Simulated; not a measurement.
Reactions of C2H8BNSi (`BN([SiH3])C=C`).

Program: an electronic-structure code. Geometries: PBE0-D4/def2-TZVP. ΔE: electronic, gas phase. CCSD(T)/CBS is the MP2 limit (def2-TZVPP, def2-QZVPP) plus CCSD(T) − MP2 in def2-TZVPP, frozen cores. This one scheme is used for every species. Functionals use def2-TZVPP. One conformer a species, not always the lowest.

| reaction | ωB97M-V (kJ/mol) | r2SCAN-D4 (kJ/mol) | MP2/CBS(def2) (kJ/mol) | CCSD(T)/CBS(def2) (kJ/mol) |
| --- | --- | --- | --- | --- |
| `BN([SiH3])C=C` → `C=C([SiH3])BN` | -23 | -25 | -21 | -22 |
| `BN([SiH3])C=C` + `N=C=C(O)F` → `OC(F)=C=N[SiH3]` + `BNC=C` | -18 | -23 | -19 | -16 |
| `BN([SiH3])C=C` + CH₃SH → `BSC` + `C=CN[SiH3]` | 28 | 18 | 29 | 30 |
| `BN([SiH3])C=C` → `BNC=C` + `[SiH2]` | 261 | 281 | 292 | 269 |
| `BN([SiH3])C=C` + `C#COC` → `C#COC[SiH3]` + `BNC=C` | 50 | 46 | 59 | 54 |
| `BN([SiH3])C=C` → `C=CB(N)[SiH3]` | 3 | -3 | 10 | 2 |
| `BN([SiH3])C=C` → `C=NBC[SiH3]` | 27 | 17 | 38 | 34 |
| `BN([SiH3])C=C` + `CN[SiH2]Cl` → `BN(C)[SiH2]Cl` + `C=CN[SiH3]` | -4 | -6 | -3 | -2 |
| `BN([SiH3])C=C` + `C1=CN1` → `C=CN1C=C1` + `BN[SiH3]` | -5 | -6 | -6 | -4 |
| `BN([SiH3])C=C` → `CN1B[SiH]1C` | 17 | 7 | 16 | 23 |

Largest T1 diagnostic: 0.014, for `N=C=C(O)F`.

Wall times of runs on species here: CCSD(T)/def2-TZVPP single point (19 runs), 0.35 s to 3.3 min each. They ran on 2 to 4 threads of various AMD EPYC, Arm Neoverse and Intel Xeon processors (where recorded), plus one NVIDIA H100 GPU for 2 of the runs. Some shared hosts and GPUs; development build.
